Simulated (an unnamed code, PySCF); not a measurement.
Constitutional and geometric isomers with formula CH5BN2. Isolated molecules, 0 K electronic values unless said otherwise. One relaxed conformer stands for each flexible species; it need not be the lowest. Strings in code marks are SMILES. Quantity: electronic energy of isomers of CH5BN2 relative to `C=NBN` (C–N–B–N torsion -91°, N–B–N–H torsion -173°). Level 1: PBE-D3(BJ)/def2-TZVP // B3LYP-D3(BJ)/def2-TZVP (PySCF). Level 2: frozen-core CCSD(T)/cc-pVTZ // B3LYP-D3(BJ)/def2-TZVP (unnamed code).

| case | level 1 (kcal/mol) | level 2 (kcal/mol) |
|---|---|---|
| `[H]/N=B/NC` (C–N–B–N torsion 81°) | 6.7 | 7.3 |
| `[H]/N=C/NB` (H–B–N–C torsion 0°, B–N–C–N torsion 0°) | 19.1 | 18.6 |
| `N=BCN` (N–B–C–N torsion 0°, B–C–N–H torsion -58°) | 21.2 | withheld |
| `B=NCN` (B–N–C–N torsion -12°, N–C–N–H torsion -177°) | 30.6 | 30.1 |
| `[H]/N=C(\B)N` (H–B–C–N torsion -122°, N–C–N–H torsion 7°) | 45.3 | 48.7 |
| `B=C(N)N` (N–C–N–H torsion -64°, N–C–N–H torsion -64°) | 79.8 | 84.6 |

### Question
Fit level 2 = a + b·x to the 5 complete rows by least squares, with x = level 1 in kcal/mol. Give a, b and the rms residual, and predict the withheld value.

### Answer
Means of the 5 rows: x̄ = 36.3, ȳ = 37.86 kcal/mol. Σ(x − x̄)² = 3177.7 and Σ(x − x̄)(y − ȳ) = 3410.8, so b = 1.073 and a = ȳ − b·x̄ = -1.09 kcal/mol. The rms residual is 1.11 kcal/mol. At x = 21.2 the line gives 21.7 kcal/mol. The run for `N=BCN` (N–B–C–N torsion 0°, B–C–N–H torsion -58°) gave 21.0 kcal/mol, so the line is off by 0.7 kcal/mol, within twice the rms residual.

Codes: unnamed code, PySCF.
